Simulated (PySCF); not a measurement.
(EtZn-mu-NH2)2, C4H14N2Zn2 (singlet state).
Bonds: Zn1–C2, Zn1–N4, Zn1–N8, C2–C3, N4–Zn5, Zn5–C6, Zn5–N8, C6–C7. Hydrogens: H9, H10 on C2; H11, H12, H13 on C3; H14, H15 on N4; H16, H17 on C6; H18, H19, H20 on C7; H21, H22 on N8.

Method: TDDFT CAM-B3LYP/def2-SVPD, vertical, gas phase, core orbitals frozen in the response in PySCF 2.14.0, density-fitted response routines. Geometry: PBE0-D3(BJ)/def2-SVP; no solvent, vibrations or thermal averaging.

Problem. What does the calculation give for the low-lying excited states?

Solution. 

```csv
state,E (eV),E (hartree),f,"main configurations (H = HOMO, L = LUMO)"
S1,5.04,0.1852,0.0001,H→L+1 (88%)
S2,5.21,0.1914,0.280,H→L (90%)
S3,5.62,0.2066,0.034,"H→L+3 (39%), H-1→L+1 (39%), H→L+4 (13%)"
S4,5.73,0.2106,0.0002,"H→L+2 (74%), H-2→L (15%)"
S5,5.93,0.2179,0.0016,"H-1→L (58%), H→L+4 (17%), H-1→L+1 (9%)"
S6,6.28,0.2309,0.0001,"H-2→L+1 (75%), H-2→L (17%)"
S7,6.38,0.2346,0.0001,"H-2→L (60%), H-2→L+1 (20%), H→L+2 (14%)"
S8,6.60,0.2425,0.068,"H-1→L+2 (64%), H→L+5 (24%)"
S9,6.68,0.2454,0.014,"H→L+3 (44%), H-1→L (26%), H-1→L+1 (24%)"
S10,6.72,0.2470,0.0036,"H→L+6 (30%), H-1→L+3 (24%), H-1→L+4 (14%)"
S11,6.76,0.2483,0.0022,"H→L+4 (58%), H-1→L+1 (24%)"
S12,7.04,0.2588,0.0030,"H-3→L+1 (71%), H-2→L+3 (11%), H-3→L (8%)"
S13,7.11,0.2613,0.072,H-2→L+2 (72%)
S14,7.16,0.2633,0.0089,"H-1→L+3 (41%), H-1→L+4 (37%)"
S15,7.19,0.2642,0.096,H-3→L (82%)
```

Triplets, Tamm–Dancoff:

```json
{"state": "T1", "E (eV)": "4.73", "λ (nm)": "262.4", "main configurations (H = HOMO, L = LUMO)": "H→L (85%)"}
{"state": "T2", "E (eV)": "4.86", "λ (nm)": "254.9", "main configurations (H = HOMO, L = LUMO)": "H→L+1 (84%)"}
{"state": "T3", "E (eV)": "5.28", "λ (nm)": "234.8", "main configurations (H = HOMO, L = LUMO)": "H→L+3 (41%), H-1→L+1 (30%), H-1→L (16%)"}
{"state": "T4", "E (eV)": "5.40", "λ (nm)": "229.8", "main configurations (H = HOMO, L = LUMO)": "H-1→L (43%), H→L+4 (22%), H-1→L+1 (21%)"}
```

The lowest singlet lies at 5.04 eV (246 nm, ultraviolet) and is dark (f under 0.0005); its leading configuration is HOMO→LUMO+1 (88%). The most intense listed level is S2 at 5.21 eV (238 nm, f = 0.280), 0.17 eV above S1. For S1 the Löwdin share of zinc is at most 19% in HOMO and 72% in LUMO+1; for S2 the Löwdin share of zinc is at most 19% in HOMO and 51% in LUMO. Weighted by f, the mean energy of these states is 6.05 eV. The listed states span 2.15 eV, and the widest gap between neighbours is 0.41 eV (S2 to S3). Orbital energies (eV): HOMO-3 -9.94, HOMO-2 -9.06, HOMO-1 -8.21, HOMO -7.43, LUMO 0.32, LUMO+1 0.54, LUMO+2 0.95. Only the lowest 15 singlets were computed, as vertical energies without vibronic structure.

The TDDFT CAM-B3LYP/def2-SVPD run behind this (22 atoms in its input) took 76 s of wall time on 2 threads of AMD EPYC 9R45, with a peak memory of 2.1 GiB. The host was shared, so the time is rough.
